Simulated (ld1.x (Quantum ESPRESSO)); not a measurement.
# Pseudopotential generation for terbium: TM, LDA (PZ), scalar-relativistic.

```json
{"Element": "Tb (Z = 65)", "Generator": "ld1.x (Quantum ESPRESSO) 7.5", "Type": "norm-conserving Troullier–Martins (Kleinman–Bylander form)", "Functional": "LDA (PZ)", "Relativity": "scalar-relativistic", "Frozen core": "[Kr] 4d10", "Valence charge": "19", "Reference configuration": "4f8.5 5s2 5p6 5d0.5 6s2 6p0", "Partial waves": "5p (bound): rc 1.65 bohr; 5d (bound): rc 2.70 bohr; 4f (bound): rc 0.85 bohr; 5s (bound): rc 1.90 bohr", "Local potential": "the s channel", "Core correction": "Bessel-smoothed model core inside 0.65 bohr"}
```

Occupied shells without a wave of their own: 6s. They enter only through the test configuration that unscreens the potential, and ld1.x also counts them in the model core charge.

All-electron outer shells of the reference configuration (LDA (PZ), scalar-relativistic, ld1.x):

```json
{"shell": "4p", "level (eV)": "-283.24", "outermost node (bohr)": "0.28", "outermost maximum (bohr)": "0.53"}
{"shell": "4d", "level (eV)": "-150.13", "outermost node (bohr)": "0.26", "outermost maximum (bohr)": "0.55"}
{"shell": "5s", "level (eV)": "-49.52", "outermost node (bohr)": "0.64", "outermost maximum (bohr)": "1.18"}
{"shell": "5p", "level (eV)": "-26.50", "outermost node (bohr)": "0.69", "outermost maximum (bohr)": "1.33"}
{"shell": "4f", "level (eV)": "-6.10", "outermost node (bohr)": "–", "outermost maximum (bohr)": "0.55"}
{"shell": "6s", "level (eV)": "-4.13", "outermost node (bohr)": "1.59", "outermost maximum (bohr)": "3.36"}
{"shell": "5d", "level (eV)": "-2.04", "outermost node (bohr)": "0.78", "outermost maximum (bohr)": "2.04"}
{"shell": "6p", "level (eV)": "-1.33", "outermost node (bohr)": "1.92", "outermost maximum (bohr)": "4.66"}
```

Q: Does this generation succeed?

A: No. ld1.x (Quantum ESPRESSO) 7.5 stopped with "run_pseudo: Errors in PS-KS equation": the pseudo-atom solver did not find the valence states with the expected number of nodes, which is the usual sign of a ghost state. Before that it printed "Warning: n=4, l=3 expected 0 nodes, found 1".

Cost: the run behind this lasted 0.96 s of wall time on one thread (processor not recorded).
